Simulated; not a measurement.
The gradient vanishes at this geometry of [CH4N]− (point group Cs).

```xyz
6

C     -0.3310    -0.0200    -0.0070
N      0.9937    -0.4403    -0.3773
H     -0.6020    -0.0773     1.0827
H     -1.0718    -0.6689    -0.5038
H     -0.6391     1.0216    -0.2973
H      1.6504     0.1848     0.1027
```
Charge -1, spin multiplicity 1.

Q: A frequency calculation with frozen-core MP2/def2-TZVPD, restricted follows. What does it show?

A: Minimum. Harmonic wavenumbers (cm⁻¹): 321, 1006, 1043, 1103, 1315, 1427, 1467, 1504, 2635, 2712, 2966, 3380. No other multiplicity that converged ends lower.
